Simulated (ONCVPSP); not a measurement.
Transferability test, ONCV potential for cobalt

cobalt, optimised norm-conserving Vanderbilt (ONCV), made with ONCVPSP 4.0.1 (PBEsol, non-relativistic). Core [Ar], reference 3d7.5 4s1.5. Waves: 4s: rc 2.35 bohr, ncon 5, nbas 9, qcut 2.4 1/bohr, 2 projectors, debl 3.5 Ha; p scattering state at 0.1 Ha: rc 1.75 bohr, ncon 4, nbas 7, qcut 4.8 1/bohr, local; 3d: rc 1.75 bohr, ncon 3, nbas 8, qcut 7.2 1/bohr, 2 projectors, debl 3.9 Ha. Local part: the p channel. Core correction: none.

Energies are relative to the spin-unpolarised reference configuration 3d7.5 4s1.5; without spin polarisation the order of configurations can differ from experiment.

```csv
valence configuration,charge,ΔE all-electron (eV),error AE − PS (meV)
3d7 4s2,0,1.152,+17
3d7 4s1,+1,10.046,+4.1
3d7 4s0,+2,26.494,+19
3d7 4s1.5,+0.5,4.701,+10
```

Note: no bound ghost flagged; GHOST(+) flagged for s at 82.8 eV.

Cost: the ONCVPSP run behind this took 2.9 s (wall time) on one thread (processor not recorded).
